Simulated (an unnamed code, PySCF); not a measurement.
Molecule: HBr$_{2}$, net charge -1, singlet state. It need not be the lowest isomer of its formula. 
Coordinates optimised at B3LYP-D3(BJ)/def2-TZVP (unnamed code):
SMILES: Br.[Br-]
```xyz
3

Br     0.0000     0.0000    -1.7252
H      0.0000     0.0000     0.0000
Br     0.0000     0.0000     1.7252
```
Charge -1, spin multiplicity 1.

Total electronic energies in hartree. Cores are frozen in the correlated levels unless marked. Spin-orbit coupling is left out. Frozen are the shells of the preceding noble gas and the d and f shells that filled before the atom's block. No relativistic terms. FCI takes restricted orbitals. CBS marks a two-point X^-3 extrapolation of the correlation energy; Hartree-Fock from the larger set. The bracket is a focal-point correction in the basis named.

| level | program | energy (Eh) |
|---|---|---|
| HF/def2-SVP | unnamed code | -5144.86325 |
| HF/aug-cc-pVTZ | unnamed code | -5145.60031 |
| HF/def2-TZVPD | PySCF | -5145.50657 |
| RI-HF/aug-cc-pVQZ | unnamed code | -5145.60543 |
| RI-HF/def2-QZVPP | unnamed code | -5145.60378 |
| PBE/def2-TZVPD | unnamed code | -5148.26004 |
| TPSS-D3(BJ)/def2-TZVPD | PySCF + dftd3 | -5148.85169 |
| B2GP-PLYP-D3(BJ)/def2-TZVPD | unnamed code + dftd3 | -5147.90077 |
| PBE-QIDH/def2-TZVPD | unnamed code | -5147.73382 |
| MP2/def2-TZVPPD | unnamed code | -5145.86985 |
| RI-MP2/CBS(aug-cc-pVTZ,aug-cc-pVQZ) | unnamed code | -5146.0351 |
| CCSD(T)/def2-SVPD | unnamed code | -5145.20183 |
| FCI/STO-3G | unnamed code | -5089.84704 |
| RI-MP2/CBS(def2-TZVPPD,def2-QZVPPD)+[CCSD(T)-MP2]/def2-TZVPPD | unnamed code | -5146.0773 |
| CCSD(T)/CBS(aug-cc-pVTZ,aug-cc-pVQZ) | unnamed code | -5146.0804 |

Totals of different functionals don't rank their quality; only differences between species are comparable.
